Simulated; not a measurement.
Reactions of C$_{2}$H$_{9}$NSn (`CN[CH2][SnH3]`).

Program: an electronic-structure code. Geometries: PBE0-D4/def2-TZVP. ΔE: electronic, gas phase. CCSD(T)/CBS adds triple-zeta CCSD(T) − MP2 to the extrapolated MP2 energy (def2 sets, frozen cores). This one scheme is used for every species. Functionals use def2-TZVPP. B3LYP here is the variant with VWN-RPA as its local correlation; programs differ in this. Triplets are unrestricted, without spin–orbit coupling. Elements past krypton have def2 core potentials. For Ga, Ge, Sn outer-core shells are correlated without core-valence functions, which leaves a few kJ/mol of doubt a bond. Scalar relativity is left out up to krypton. Each species was taken in one conformer, which may not be the lowest.

```tsv
reaction	CCSD(T)/CBS(def2) (kcal/mol)
`CN[CH2][SnH3]` + `N=CS` → `N=C[S][SnH3]` + `CNC`	?
`CN[CH2][SnH3]` + `CC1=CC1C` → `CC1=C[CH]1[SnH3]` + `CCNC`	-0.7
`CN[CH2][SnH3]` + `CCO[SiH2]Cl` → `CC[O][SnH3]` + `CNC[SiH2]Cl`	18.0
`CN[CH2][SnH3]` + HCl → `Cl[CH2][SnH3]` + CH₃NH₂	-0.3
`CN[CH2][SnH3]` → `CC[NH][SnH3]`	-12.5
`CN[CH2][SnH3]` + `F[CH]1[O][GeH2]1` → `[SnH3][CH]1[O][GeH2]1` + `CNCF`	-5.8
`CN[CH2][SnH3]` + `C=C(O)O` → `C=C(O)OC` + `N[CH2][SnH3]`	3.6
`CN[CH2][SnH3]` + `[NH2][GaH2]` → `[GaH2][SnH3]` + `CNCN`	?
`CN[CH2][SnH3]` → `[CH2]` (triplet) + `C[NH][SnH3]`	94.1
`CN[CH2][SnH3]` + H₂S → `[SH][SnH3]` + `CNC`	?
```

Problem. Fill in the missing values. (Estimate.)

Solution. Computed: `CN[CH2][SnH3]` + `N=CS` → `N=C[S][SnH3]` + `CNC`: -20.1 kcal/mol; `CN[CH2][SnH3]` + `[NH2][GaH2]` → `[GaH2][SnH3]` + `CNCN`: +8.5 kcal/mol; `CN[CH2][SnH3]` + H₂S → `[SH][SnH3]` + `CNC`: -20.2 kcal/mol.

Largest T1 diagnostic: 0.015, for `F[CH]1[O][GeH2]1`.

Wall-clock times of runs on species here (2 to 13 atoms): PBE0-D4/def2-TZVPP single point (27 runs), 0.2 to 6 s each on 2 to 4 threads, plus one NVIDIA H100 GPU for one of the runs; CCSD(T)/def2-TZVPP single point (27 runs), 0.25 s to 8.4 min each on 2 to 4 threads, plus one NVIDIA H100 GPU for one of the runs. They ran on various AMD EPYC, Arm Neoverse and Intel Xeon processors (where recorded). Some hosts and some GPUs were shared, and the program was a development build.
